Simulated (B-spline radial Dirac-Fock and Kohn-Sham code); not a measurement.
# Photoabsorption cross section of No⁷⁺ by shell

System: the No⁷⁺ ion, [Rn] 5f9.

Method: Dirac-Hartree-Slater photoionisation with all multipoles and Dirac-Fock thresholds. Computed with an atomic code on a B-spline grid.

Computed thresholds (eV): K 149324.9, L1 29358.1, L2 28382.8, L3 21977.7, M1 7813.3, M2 7367.7, M3 5841.1, M4 5159.4, M5 4873.9, N1 2231.6, N2 2023.5, N3 1601.7, N4 1276.8, N5 1202.8, N6 773.3, N7 753.2, O1 619.8, O2 530.8, O3 420.4, O4 287.5, O5 270.7, O6 122.4, O7 119.5, P1 176.9, P2 144.3, P3 120.5.

```csv
photon energy (eV),total (b),K (%),L (%),M (%),N (%),O (%),P (%)
123,8.784e+06,–,–,–,–,96.2,3.8
300,643400,–,–,–,–,77.3,22.7
800,4.239e+06,–,–,–,83.8,15.3,0.8
2670,608000,–,–,–,84.0,15.0,1.0
5220,401900,–,–,67.8,26.2,5.5,0.5
5414.7,366500,–,–,67.6,26.3,5.6,0.5
6000,330400,–,–,71.9,22.7,4.9,0.5
9980,101900,–,–,73.8,20.8,4.9,0.6
15000,36460,–,–,73.6,20.6,5.1,0.7
17479.3,24710,–,–,73.5,20.6,5.1,0.7
30000,22710,–,73.0,19.8,5.5,1.4,0.2
38500,12160,–,73.6,19.3,5.4,1.4,0.3
65800,3053,–,74.3,18.7,5.2,1.4,0.3
```
